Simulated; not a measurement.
Input (RI-MP2/def2-QZVPPD):
A basis named .json is the Basis Set Exchange file of that set.

Input:
```yaml
crystal:
  periodic: [false, false, false]
  atoms:
    - {symbol: Zn, position_ang: [0.00000000, 0.00000000, 0.00000000]}
    - {symbol: I, position_ang: [-0.00000000, -0.00000000, -2.45913214]}
    - {symbol: I, position_ang: [0.00000000, 0.00000000, 2.45913214]}
basis:
  gaussian:
    orbitals: def2-QZVPPD.json
    fitting: {mean_field: def2-universal-jkfit, correlation: def2-QZVPPD-RIFIT.json}
total_charge: 1
magnetization: {spin_polarized: true, initial_magnetization: 1}
correlation: {method: mp2, electrons: outside_noble_gas}
```

Output:

```
Functional definition: HF
integrals: 0.55 GiB planned
700 factors; integrals over basis functions are off by at most 9.7e-1 eV
900 factors; integrals over basis functions are off by at most 9.0e-1 eV
mean field: 1.55 GiB planned
mean field evaluation 1: about -64515.8203 eV, gradient 1.2e1 eV
mean field evaluation 2: about -64516.5937 eV, gradient 1.0e1 eV
mean field evaluation 4: about -64516.8648 eV, gradient 1.1e0 eV
mean field evaluation 8: about -64516.8835 eV, gradient 9.7e-2 eV
mean field evaluation 16: about -64516.8838 eV, gradient 7.4e-5 eV
mean field evaluation 32: about -64516.1805 eV, gradient 6.8e0 eV
mean field evaluation 64: about -64517.3577 eV, gradient 5.5e-1 eV
mean field evaluation 96: about -64517.3315 eV, gradient 1.9e0 eV
mean field -64517.36086885 eV, -2370.9692804925 hartree, gradient 2.6e-6 eV, S^2 0.761307; 15 other end points of the search recorded, 0 dependent functions left out
27 core orbitals not correlated
reference -64517.36086885 eV, -2370.9692804925 hartree; 13, 12 occupied and 242, 243 virtual orbitals, 900 factors
second order -21.72458676 eV of doubles, -0.00000000 eV of singles
Total energy: -64539.08545561 eV, -2371.7676443303 hartree
```

The spin state was set by rule; other spins were not relaxed. The unrestricted HF search first converged on a saddle point at -64516.884 eV. The MP2 energy rests on the lower, stable solution at -64517.361 eV, which probably breaks the symmetry between the two iodine atoms.
